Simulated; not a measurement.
Dispersion coefficients C6 (hartree bohr^6) between ground-configuration atoms and ions, from the Casimir-Polder integral (3/pi) of alpha_A(iw) alpha_B(iw). Method: scalar-relativistic Kohn-Sham, LDA (Slater exchange, VWN5 correlation), spin-polarised, spherical densities, finite nucleus; open shells are filled with parallel spins first (spin-orbit coupling, left out, can overturn this in heavy ions); Fermi nuclear charge, rms radius of each element as measured or else 0.836 A^(1/3) + 0.57 fm; computed with a radial shooting solver on a logarithmic mesh with Libxc functionals. Response by self-consistent Sternheimer equations with the Hartree and adiabatic LDA kernel, the relativistic mass of each level held fixed and spin-orbit coupling left out. For heavy and open-shell atoms this level of theory can miss by tens of per cent.

C6,In,Rf+,Ra,K,At3+,Ru,Xe+
In,732.3,,,,,,
Rf+,566.0,458.9,,,,,
Ra,1701,1251,4158,,,,
K,1360,945.9,3523,3220,,,
At3+,199.1,174.7,407.1,284.5,76.67,,
Ru,619.2,486.8,1413,1108,176.5,526.8,
Xe+,304.0,260.5,634.1,451.2,108.9,267.1,158.3

Static polarisabilities (bohr^3): In ([Kr] 4d10 5s2 5p1) 73.13, Rf+ ([Rn] 5f14 6d1 7s2) 43.94, Ra ([Rn] 7s2) 218.4, K ([Ar] 4s1) 254.8, At3+ ([Hg] 6p2) 11.05, Ru ([Kr] 4d7 5s1) 56.32, Xe+ ([Kr] 4d10 5s2 5p5) 18.19. The combination rule 2 Ca Cb / ((alpha_b/alpha_a) Ca + (alpha_a/alpha_b) Cb) gives 1407 for Ra-Ru, against 1413 from the integral.

Cost: 7 timed runs behind this needed 0.65 to 4.8 s of wall time each (median 2 s), on one thread (processor not recorded).
